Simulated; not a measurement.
The gradient vanishes at this geometry of CH5NSi2.

```xyz
9

Si     1.6548     0.2166     0.3041
N     -0.7579    -1.3877     0.0305
Si    -1.8748    -0.0364    -0.3579
C     -0.1301    -0.2742     0.0148
H      1.6706     1.1840     1.4294
H      2.4919    -0.9682     0.6172
H      2.1339     0.8881    -0.9296
H     -2.8397     0.3578     0.6856
H     -2.3616     0.0535    -1.7472
```
Charge 0, spin multiplicity 1.

Q: Is this stationary point a minimum or a saddle point for PBE0-D3(BJ)/def2-TZVP, restricted? Give the evidence from the Hessian.

A: Minimum. Modes (cm⁻¹): 98, 170, 220, 429, 535, 557, 630, 632, 692, 726, 896, 934, 935, 948, 1001, 1611, 2234, 2246, 2249, 2272, 2292. The finite-difference Hessian keeps the D3 coordination weights fixed. Another start of this set ends 237.1 kJ/mol lower at this level (bonds 3 C–H, 1 C–Si, 2 H–Si, 2 N–Si; Cs).
